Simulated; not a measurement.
`C[Si](Cl)(Cl)I` + `[SiH3][Sn]([Cl])([Cl])[Cl]` → `C[Si]([SiH3])(Cl)Cl` + `[Cl][Sn]([Cl])([Cl])[I]`  (redistribution)

Gas-phase electronic energies from the program, PBE0-D4/def2-TZVP geometries. CCSD(T)/CBS adds triple-zeta CCSD(T) − MP2 to the extrapolated MP2 energy (def2 sets, frozen cores). DFT in def2-TZVPP. Elements past krypton have def2 core potentials. For I, Sn outer-core shells are correlated without core-valence functions, which leaves a few kJ/mol of doubt a bond.

| level | ΔE (kJ/mol) |
| --- | --- |
| r2SCANh | 26.2 |
| CCSD/def2-SVP | 15.0 |
| HF/def2-TZVPP | 19.3 |
| SCS-MP2/def2-QZVPP | 27.8 |

What does CCSD(T)/CBS give? (Estimate.)

The calculation gave: +24.3 kJ/mol. The listed levels differ from it by 1.9, -9.3, -5.0, 3.5 kJ/mol.

What do rigid-rotor, harmonic-oscillator terms from PBE0-D4/def2-TZVP frequencies (298.15 K, 1 bar) make of the CCSD(T)/CBS value? (An estimate is asked.)

The calculation gave: ΔZPE = -0.4 kJ/mol, ΔH = +23.9 kJ/mol, ΔS = -4 J/(mol·K), ΔG = +25.1 kJ/mol.

Largest T1 diagnostic among the species: 0.011.

Leaving LDA and LC-ωPBE aside and taking each functional with its dispersion term where it has one, the values, not all of them listed here, spread over 9.5 kJ/mol, from B97M-V to ωB97M-V. LDA lies +4.5 kJ/mol from PBE without D4. In def2-TZVPP, CCSD(T) changes the Hartree–Fock value by +6.6 kJ/mol (the triples alone add −0.1 kJ/mol) and MP2 changes it by +13.6 kJ/mol. At CCSD(T), def2-SVP lies −9.5 kJ/mol from the extrapolated value and def2-TZVPP +1.6 kJ/mol.

CCSD(T)/CBS has its own doubt, a few kJ/mol and more with outer-core shells, so smaller differences from it don't rank the levels.

Wall times of runs on species here (5 to 11 atoms): LC-wPBE/def2-TZVPP single point (2 runs), 2.8 to 3.1 s each; CCSD(T)/def2-SVP single point (4 runs), 3.2 to 5.5 s each; B97M-V/def2-TZVPP single point (4 runs), 5 to 10 s each; MP2/def2-QZVPP single point (4 runs), 13 to 28 s each; PBE0-D4/def2-TZVP relaxation (4 runs), 20 to 33 s each; CCSD(T)/def2-TZVPP single point (4 runs), 81 s to 3.5 min each. They ran on 4 threads of various Arm Neoverse and Intel Xeon processors (where recorded). Some hosts were shared, and the program was a development build.
